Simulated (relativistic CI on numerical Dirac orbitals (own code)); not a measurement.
Radial Dirac CI calculation of Tc20+.

Command:

```sh
python run_levels.py task.json out
```

Input:

```
atom Tc  Z=43  charge=20  electrons=23
nucleus A=97  rms_radius_fm=4.4112
hamiltonian dirac-coulomb  breit=on  qed=on  c_scale=1
orbitals kli  potential=per-configuration
slater_scale 0.6
correlation none
mixing on
grid step=0.0125 r_max=5.3
scf mixing=0.4 start=green max_iterations=150 tolerance=2e-08 node_fill=0.05
configurations
  [Ar] 3d5
end
```

Output:

```
SCF 1: [Ar] 3d5
 iter      energy (Ha)   residual   last orbital (Ha)
    1     -4017.874487   4.45e+00    -56.22918
    2     -4056.364908   2.43e+00    -44.47540
    3     -4071.767086   1.42e-01    -32.90977
    4     -4071.847975   9.73e-02    -33.49877
    5     -4071.868451   3.59e-03    -33.06384
    6     -4071.868455   5.00e-04    -33.04763
    7     -4071.868452   5.98e-05    -33.04430
    8     -4071.868453   1.27e-06    -33.04462
    9     -4071.868453   2.10e-07    -33.04463
   10     -4071.868453   2.13e-09    -33.04463
orbital energies (Ha): 2s -136.0092  2p1/2 -127.6287  2p3/2 -123.2618  3s -42.5542  3p1/2 -39.3860  3p3/2 -38.5351  3d3/2 -33.2233  3d5/2 -33.0446
configuration averages (Ha): Dirac-Coulomb, Breit, QED
  3d5                          -4071.868453    2.559480    1.757721
levels: no., configuration, term, J, E (cm-1), weight
   1 3d5                    6S   5/2              0.0  0.81
   2 3d5                    4G   5/2          46494.6  0.29
   3 3d5                    4G   7/2          63286.5  0.63
   4 3d5                    4G   11/2         64787.9  0.72
   5 3d5                    4P   3/2          67079.9  0.45
   6 3d5                    4G   9/2          69801.4  0.81
   7 3d5                    4G   5/2          70060.0  0.40
   8 3d5                    4P   1/2          77119.3  0.66
   9 3d5                    4D   7/2          87514.0  0.62
  10 3d5                    2D   5/2          92026.0  0.32
  11 3d5                    2I   11/2         96471.3  0.69
  12 3d5                    4D   1/2         101977.0  0.72
  13 3d5                    2F   7/2         103202.5  0.41
  14 3d5                    4D   3/2         103835.4  0.45
lowest total energy -4068.118937 Ha
end: converged
```

Against the reference input this run has: Slater scale 0.6. The reference run ends at -4068.428603 Ha with Breit and QED terms.
